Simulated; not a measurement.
C2H8AlFO (SMILES O.[CH3][Al]([CH3])[F]), singlet, at a GFN2-xTB geometry (such geometries of metal compounds can be far from the true shape), atoms displaced at random by about 0.03 Å a coordinate; PBE/6-31G, gradient.

Input for the program:
Input:
```yaml
crystal:
  periodic: [false, false, false]
  atoms:
    - {symbol: Al, position_ang: [0.14952062, 0.19406661, 0.01686024]}
    - {symbol: F, position_ang: [1.09355593, -0.66632415, -1.12795400]}
    - {symbol: C, position_ang: [0.77566334, -0.02636278, 1.93987962]}
    - {symbol: H, position_ang: [1.15122109, -0.97970566, 2.18056449]}
    - {symbol: H, position_ang: [-0.08924857, 0.21321538, 2.63935664]}
    - {symbol: H, position_ang: [1.61162922, 0.71910557, 2.16687499]}
    - {symbol: C, position_ang: [-0.77336509, 1.80605638, -0.63158145]}
    - {symbol: H, position_ang: [-1.62180295, 2.07705593, -0.00993324]}
    - {symbol: H, position_ang: [-1.10741123, 1.65226145, -1.73978898]}
    - {symbol: H, position_ang: [-0.14715796, 2.67877499, -0.62525488]}
    - {symbol: O, position_ang: [-1.19909180, -1.25433372, -0.14085476]}
    - {symbol: H, position_ang: [-2.02498786, -1.43966825, 0.20161428]}
    - {symbol: H, position_ang: [-0.79458111, -1.88684011, -0.79817766]}
basis:
  gaussian:
    orbitals: 6-31G
hamiltonian:
  xc: pbe
output: {forces: true}
```

The log (banner, timings and long lists left out):

```
Functional definition: PBE
802 factors; integrals over basis functions are off by at most 3.4e-4 eV
mean field evaluation 1: about -13536.6787 eV, gradient 9.0e1 eV
mean field evaluation 2: about -13512.0044 eV, gradient 1.4e2 eV
mean field evaluation 4: about -13553.7900 eV, gradient 8.6e0 eV
mean field evaluation 8: about -13553.9167 eV, gradient 9.5e-2 eV
mean field evaluation 16: about -13553.9167 eV, gradient 1.1e-5 eV
mean field -13553.91671913 eV, -498.0972522532 hartree, gradient 1.1e-5 eV, S^2 0.000000; 0 other end points of the search recorded, 0 dependent functions left out
the calculation of the forces begins
reference -13553.91676722 eV, -498.0972540205 hartree; 25, 25 occupied and 40, 40 virtual orbitals, 802 factors
Total energy: -13553.91676722 eV, -498.0972540205 hartree
Atom 0 at     0.149521     0.194067     0.016860 Å, force    -0.221343     0.582270     1.782645 eV/Å
Atom 1 at     1.093556    -0.666324    -1.127954 Å, force     0.485489    -0.724080    -0.885187 eV/Å
Atom 2 at     0.775663    -0.026363     1.939880 Å, force    -0.696208     2.774394    -0.240067 eV/Å
Atom 3 at     1.151221    -0.979706     2.180564 Å, force     0.582298    -1.803806     0.316921 eV/Å
Atom 4 at    -0.089249     0.213215     2.639357 Å, force     0.731827    -0.150288    -0.459980 eV/Å
Atom 5 at     1.611629     0.719106     2.166875 Å, force    -0.821412    -0.587045    -0.155118 eV/Å
Atom 6 at    -0.773365     1.806056    -0.631581 Å, force    -0.442936    -0.864096    -1.815437 eV/Å
Atom 7 at    -1.621803     2.077056    -0.009933 Å, force    -0.736543    -0.039484     0.199175 eV/Å
Atom 8 at    -1.107411     1.652261    -1.739789 Å, force     0.272306     0.249645     1.625414 eV/Å
Atom 9 at    -0.147158     2.678775    -0.625255 Å, force     0.830246     0.818735    -0.097613 eV/Å
Atom 10 at    -1.199092    -1.254334    -0.140855 Å, force     3.867772     0.400414    -2.042658 eV/Å
Atom 11 at    -2.024988    -1.439668     0.201614 Å, force    -3.368151    -0.882241     1.324245 eV/Å
Atom 12 at    -0.794581    -1.886840    -0.798178 Å, force    -0.483346     0.225581     0.447660 eV/Å
Dipole moment:    -0.881785    -0.509406     0.105730 e Å
```
